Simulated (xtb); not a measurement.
Harmonic IR lines of one isomer of CH7NSi2, unscaled. All values below come from GFN2-xTB in xtb.

```tsv
wavenumber (cm⁻¹)	relative intensity
377	4.0
431	3.1
546	3.5
606	4.0
681	35
697	12
778	44
810	34
1100	3.2
1168	8.6
1364	8.1
1695	12
2186	20
2209	11
2239	100
2935	5.6
```

Question: Name which structure gives these lines.
A. `[SiH3]/C=N\[SiH3]`
B. `C/[SiH]=[SiH]\N`
C. `[SiH3]/C=N/[SiH3]`
D. `[H]/N=C\[SiH2][SiH3]`

Answer: D, `[H]/N=C\[SiH2][SiH3]`
